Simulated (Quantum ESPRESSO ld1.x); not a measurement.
Valence configurations of neutral uranium (all share [Rn]). Method: scalar-relativistic Kohn-Sham, LDA (Slater exchange, Perdew-Wang correlation), spin-polarised, spherical densities, point nucleus; open shells are filled with parallel spins first; computed with ld1.x of Quantum ESPRESSO 7.5. Energies are relative to 5f3 6d1 7s2; eigenvalues in eV for spin up.

valence              E (eV)  moment (Bohr magnetons)   e(5f)   e(6d)   e(7p)   e(7s)
5f4 7s2              -0.406                        4  -1.475       -       -  -4.111
5f3 6d1 7s2           0.000                        4  -4.068  -2.791       -  -4.613
5f4 6d1 7s1           1.057                        6  -0.907  -1.796       -  -4.104
5f3 6d1 7s1.5 7p0.5   1.300                        5  -4.749  -3.414  -1.764  -5.180
5f2 6d2 7s2           2.343                        4  -7.004  -3.658       -  -5.054
5f4 6d1 7s0.5 7p0.5   2.525                        6  -1.527  -2.289  -1.550  -4.521
5f3 6d3               3.069                        6  -2.479  -2.046       -       -
5f2 6d1 7s2 7p1       4.978                        4  -9.559  -5.401  -2.334  -6.342
5f5 7p1               5.224                        6  -0.610       -  -1.799       -

NIST lists [Rn] 5f3 6d1 7s2 as the ground configuration; this level of theory puts 5f4 7s2 lower, by 0.406 eV. The energies are those of spherical high-spin densities, not of single terms. No valid solution was reached for [Rn] 5f5 6d1.

Timing: 10 timed runs behind this (1 unconverged or failed) lasted 0.94 to 4.7 s of wall time each (median 1.1 s), on one thread (processor not recorded).
